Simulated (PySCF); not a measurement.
Stepwise substitution at one centre (In CH3-SH). All species are isolated molecules in the gas phase. One relaxed conformer stands for each flexible species; it need not be the lowest. Strings in code marks are SMILES.

The S1 excitation (TDA) from two functionals at the same geometries (PBE0-D4/def2-TZVP), both in PySCF: PBE-D3(BJ)/def2-TZVP and PBE0-D4/def2-TZVP. Excitations are Tamm–Dancoff values on a coarser integration grid. The basis has no diffuse functions, so Rydberg states are missing or too high.

```tsv
species	PBE0-D4/def2-TZVP (eV)
0 of 3 CH3 replaced by SH (`[CH3][In]([CH3])[CH3]`)	4.77
1 of 3 CH3 replaced by SH	5.19
2 of 3 CH3 replaced by SH (`[CH3][In]([SH])[SH]` (S–In–S–H torsion 180°, S–In–S–H torsion 0°))	4.96
```

Task: What does PBE-D3(BJ)/def2-TZVP give for each?

Result: 
- 0 of 3 CH3 replaced by SH (`[CH3][In]([CH3])[CH3]`): 4.35
- 1 of 3 CH3 replaced by SH: 4.68
- 2 of 3 CH3 replaced by SH (`[CH3][In]([SH])[SH]` (S–In–S–H torsion 180°, S–In–S–H torsion 0°)): 4.34
Over these rows, drawn at random from the members with no instability flagged (it was tested for open shells, ions and some series alone), PBE minus PBE0-D4: mean -0.52 eV, from -0.62 eV to -0.42 eV.
